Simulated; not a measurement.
Spin states of VH3, started trigonal planar. Each multiplicity (1, 3) was relaxed separately from this start (or a copy with other small noise):

```xyz
4

V      0.0033    -0.0081     0.0220
H      1.8273    -0.0140    -0.0082
H     -0.9057     1.6107    -0.0247
H     -0.9250    -1.5886     0.0109
```

Charge 0. Energies are electronic, without zero-point terms. Only these multiplicities were tried. The multiplicity alone is fixed; the spatial state is the one that the search reached.

Results with CAM-B3LYP/def2-TZVP (unrestricted):

```json
[
 {"state": "broken-symmetry M_S = 0 state", "ΔE (kcal/mol)": "12.5", "<S²>": "1.00", "point group": "D3h", "bonding": "same bonds, trigonal planar", "Hessian": "minimum"},
 {"state": "triplet", "ΔE (kcal/mol)": "0.0", "<S²>": "2.06", "point group": "D3h", "bonding": "same bonds, trigonal planar", "Hessian": "minimum"}
]
```

- broken-symmetry M_S = 0 state: distances V1–H2 1.663 Å, V1–H3 1.663 Å, V1–H4 1.663 Å; angles at V1 120, 120, 120°.
- triplet: distances V1–H2 1.670 Å, V1–H3 1.671 Å, V1–H4 1.670 Å; angles at V1 120, 120, 120°.

broken-symmetry M_S = 0 state: With <S²> = 1.00, this M_S = 0 solution mixes singlet and triplet and is not a pure singlet.
